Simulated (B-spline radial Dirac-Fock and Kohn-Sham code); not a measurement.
# At⁶⁺: M5-N67N67 lines in intermediate coupling

System: the At⁶⁺ ion in the configuration [Xe] 4f14 5d10 6s1.

The computed values come from a radial B-spline solver: ΔSCF Dirac-Fock with Breit, self-energy and vacuum polarisation, finite nucleus, configuration average. The two-hole levels come from diagonalising the Coulomb interaction among the jj configurations; intensities are independent-particle Coulomb rates. Kinetic energies are from the vacuum level. Correlation energy is missing from these numbers. Open outer shells are spectators and are not coupled to the holes.

```
kinetic energy (eV)  J  leading jj holes (weight)  leading LS term (weight)  intensity (%)
             2239.1  0                N6N6 (0.86)                ¹S0 (0.79)            0.3
             2249.6  2                N6N6 (0.83)                ¹D2 (0.49)            1.1
             2252.6  1                N6N7 (1.00)                ³P1 (1.00)            0.3
             2253.8  6                N6N7 (0.95)                ¹I6 (0.97)           44.3
             2254.2  4                N6N6 (0.98)                ³H4 (0.60)            0.6
             2254.9  0                N7N7 (0.86)                ³P0 (0.79)            0.4
             2255.4  2                N6N7 (0.73)                ³P2 (0.55)            1.1
             2259.5  3                N6N7 (1.00)                ³F3 (1.00)            2.7
             2259.9  4                N6N7 (0.98)                ³H4 (0.35)            6.6
             2261.3  5                N6N7 (1.00)                ³H5 (1.00)            9.2
             2261.7  2                N7N7 (0.88)                ¹D2 (0.48)            3.7
             2265.8  4                N7N7 (1.00)                ³F4 (0.60)            9.3
             2267.2  6                N7N7 (0.95)                ³H6 (0.97)           20.3
```

The strongest line, by its leading LS label ¹I6, lies at 2253.8 eV. The mean weight of the leading component is 0.92 in jj and 0.74 in LS coupling, so jj labels describe these levels better.

Run: 58 s of CPU time on 1 thread of Neoverse-V1 (shared host), peak memory 0.58 GiB.
